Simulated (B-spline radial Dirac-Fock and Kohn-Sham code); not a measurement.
# Form factor and incoherent scattering function of Rn⁵⁰⁺

System: radon as Rn⁵⁰⁺ in the configuration 1s2 2s2 2p6 3s2 3p6 3d10 4s2 4p6.

Input file task.json (cfg lists n, l and occupation; rrms is the nuclear radius in fm):

```json
{"items": [{
  "Z": 86,
  "q": 50,
  "cfg": [[1, 0, 2], [2, 0, 2], [2, 1, 6], [3, 0, 2], [3, 1, 6], [3, 2, 10], [4, 0, 2], [4, 1, 6]],
  "A": 222,
  "rrms": 5.6915,
  "do": ["scatter"],
  "s": [0.0, 0.05, 0.1, 0.15, 0.2, 0.25, 0.3, 0.35, 0.4, 0.45, 0.5, 0.6, 0.7, 0.8, 0.9, 1.0, 1.1, 1.2, 1.4, 1.6, 1.8, 2.0, 2.5, 3.0, 3.5, 4.0, 5.0, 6.0],
  "pz": [0, 0.1, 0.2, 0.3, 0.4, 0.5, 0.6, 0.8, 1.0, 1.2, 1.4, 1.6, 1.8, 2.0, 2.5, 3.0, 4.0, 5.0, 7.0, 10.0, 15.0, 20.0, 30.0, 40.0, 60.0, 100.0],
  "hv_scatter": [1000, 5000, 17479.3, 20000, 30000, 100000, 200000, 1000000]
}]}
```

Run with: `python xray_run.py task.json out`

Level of theory: configuration-average Dirac-Fock orbitals; a radial B-spline solver. f₀ is the Fourier transform of the spherical electron density, S the Waller-Hartree incoherent function, and s = sin θ/λ.

```tsv
s (Å⁻¹)	f₀	S
0	36.000	0.000
0.05	35.972	0.028
0.1	35.888	0.111
0.15	35.750	0.248
0.2	35.557	0.437
0.25	35.312	0.674
0.3	35.017	0.957
0.35	34.674	1.281
0.4	34.286	1.642
0.45	33.857	2.035
0.5	33.388	2.455
0.6	32.350	3.359
0.7	31.201	4.318
0.8	29.973	5.305
0.9	28.697	6.296
1	27.399	7.277
1.1	26.106	8.237
1.2	24.839	9.172
1.4	22.447	10.950
1.6	20.307	12.594
1.8	18.441	14.089
2	16.830	15.429
2.5	13.625	18.202
3	11.120	20.474
3.5	9.075	22.470
4	7.494	24.222
5	5.619	27.031
6	4.749	29.065
```

f₀ starts at the number of electrons, 36, and has fallen to half at s ≈ 1.85 Å⁻¹. The sum of ⟨r²⟩ over the electrons is 1.520 bohr².

Values without a named source are computed, but for edge energies of neutral atoms, which are taken from tables.
